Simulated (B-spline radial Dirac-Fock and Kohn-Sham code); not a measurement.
Core and valence levels of Db¹²⁺

System: Db¹²⁺, [Rn] 5f7 (tabulated as the ground configuration, which this calculation does not bear out); nuclear rms radius 5.9599 fm (A = 268).

The run's input, task.json:

```json
{"items": [{
  "Z": 105,
  "q": 12,
  "cfg": [[1, 0, 2], [2, 0, 2], [2, 1, 6], [3, 0, 2], [3, 1, 6], [3, 2, 10], [4, 0, 2], [4, 1, 6], [4, 2, 10], [4, 3, 14], [5, 0, 2], [5, 1, 6], [5, 2, 10], [5, 3, 7], [6, 0, 2], [6, 1, 6]],
  "A": 268,
  "rrms": 5.9599,
  "do": ["binding"]
}]}
```

Run with: `python xray_run.py task.json out`

Level of theory: multi-electron Dirac-Fock with separately optimised hole states, Breit and Lamb-shift corrections added in first order; a radial atomic solver. The model has no electron correlation. Energies are counted from the vacuum level.

All terms are in eV, carry their sign (relaxation lowers the binding energy) and add up to the binding energy; ⟨r⟩ is the mean radius of the orbital in the initial state.

```
subshell  −ε (Koopmans)  relaxation    Gaunt  retardation  self-energy  vacuum polarisation  binding energy  ⟨r⟩ (bohr)
      1s       162275.0     -114.53  -855.32        83.36      -600.26               186.02        160974.3       0.011
      2s        32383.7      -65.95  -112.90         9.36      -108.57                33.39         32139.1       0.045
   2p1/2        31376.5      -73.12  -187.39        15.24       -18.17                 6.47         31119.5       0.036
   2p3/2        23800.0      -63.47  -108.47        28.00       -10.00                -0.91         23645.1       0.048
      3s         8788.7      -35.94   -23.91         2.14       -25.38                 7.99          8713.6       0.119
   3p1/2         8322.1      -37.99   -38.77         2.44        -4.94                 1.73          8244.6       0.111
   3p3/2         6502.8      -32.78   -21.85         5.94        -2.82                -0.30          6451.0       0.133
   3d3/2         5788.4      -37.06   -16.86         1.75         1.41                -0.33          5737.3       0.114
   3d5/2         5455.8      -35.48   -11.97         1.90         0.62                -0.31          5410.6       0.120
      4s         2636.2      -15.69    -6.00         0.55        -7.08                 2.25          2610.2       0.257
   4p1/2         2415.0      -16.05    -9.79         0.57        -1.23                 0.47          2388.9       0.253
   4p3/2         1904.3      -13.43    -4.94         1.52        -0.67                -0.11          1886.7       0.292
   4d3/2         1559.8      -14.02    -3.12         0.26         0.46                -0.11          1543.2       0.285
   4d5/2         1471.6      -13.31    -1.89         0.32         0.26                -0.11          1456.8       0.296
   4f5/2         1018.6      -14.75    -0.29        -0.12         0.46                -0.09          1003.8       0.277
   4f7/2          993.7      -14.36     0.28        -0.11         0.37                -0.09           979.8       0.282
      5s          827.6       -5.28    -1.52         0.13        -1.97                 0.63           819.5       0.515
   5p1/2          730.1       -5.10    -2.44         0.12        -0.28                 0.12           722.5       0.527
   5p3/2          590.0       -3.91    -1.11         0.39        -0.13                -0.04           585.2       0.603
   5d3/2          443.2       -3.51    -0.52         0.04         0.16                -0.04           439.3       0.643
   5d5/2          421.6       -3.23    -0.23         0.05         0.10                -0.04           418.2       0.667
      5f          252.1       -2.32     0.21        -0.04         0.11                -0.02           250.0       0.782
      6s          299.7       -0.84    -0.40         0.03        -0.54                 0.17           298.1       1.020
   6p1/2          260.3       -0.80    -0.61         0.02        -0.07                 0.03           258.9       1.072
   6p3/2          223.4       -0.51    -0.27         0.10        -0.02                -0.01           222.6       1.217
```

For the deepest level, K (1s), the Breit terms make up -0.480 % of the binding energy, QED -0.257 % and orbital relaxation -0.071 %.

Going to the tabulated ground configuration of the next ion removes an electron from O6,7 (5f), computed at 250.0 eV. NIST lists 254 ± 3 eV as the ionisation energy of this species (theoretical), +3.98 eV from the computed value. Where a p, d or f shell is open in either ion the computed value averages over both j values and all terms, while the table refers to the lowest levels; that difference holds spin-orbit splitting (largest in heavy or highly charged ions), term energies where several electrons share open shells, and correlation, and it can reach 10 % or more.
